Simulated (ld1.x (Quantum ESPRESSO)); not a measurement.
Building the ultrasoft potential for S (Z = 16) (LDA (PZ), scalar-relativistic).

| Item | Value |
| --- | --- |
| Element | sulfur (S) |
| Generator | ld1.x (Quantum ESPRESSO) 7.5 |
| Type | ultrasoft |
| Functional | LDA (PZ) |
| Relativity | scalar-relativistic |
| Frozen core | [Ne] |
| Valence charge | 6 |
| Reference configuration | 3s2 3p4 |
| Partial waves | 3s (bound): rcut 0.85, rcutus 1.15 bohr; 3s channel at 2.05 Ry: rcut 0.85, rcutus 1.15 bohr; 3p (bound): rcut 1.05, rcutus 1.35 bohr; 3p channel at 1.4 Ry: rcut 1.05, rcutus 1.35 bohr |
| Local potential | all-electron potential smoothed inside 1.20 bohr (lloc = -1) |
| Core correction | none |
| Augmentation charge | PSQ, inside the norm-conserving radii |

All-electron outer shells of the reference configuration (LDA (PZ), scalar-relativistic, ld1.x):

| shell | level (eV) | outermost node (bohr) | outermost maximum (bohr) |
| --- | --- | --- | --- |
| 2s | -210.79 | 0.13 | 0.39 |
| 2p | -156.52 | – | 0.33 |
| 3s | -17.28 | 0.60 | 1.40 |
| 3p | -7.11 | 0.58 | 1.59 |

**Question.** Does this generation succeed?

**Answer.** No. ld1.x (Quantum ESPRESSO) 7.5 stopped with "run_pseudo: Errors in PS-KS equation": the pseudo-atom solver did not find the valence states with the expected number of nodes, which is the usual sign of a ghost state. Before that it printed "Warning: n=1, l=0 expected 0 nodes, found 1".

The run behind this lasted 0.48 s of wall time on one thread (processor not recorded).
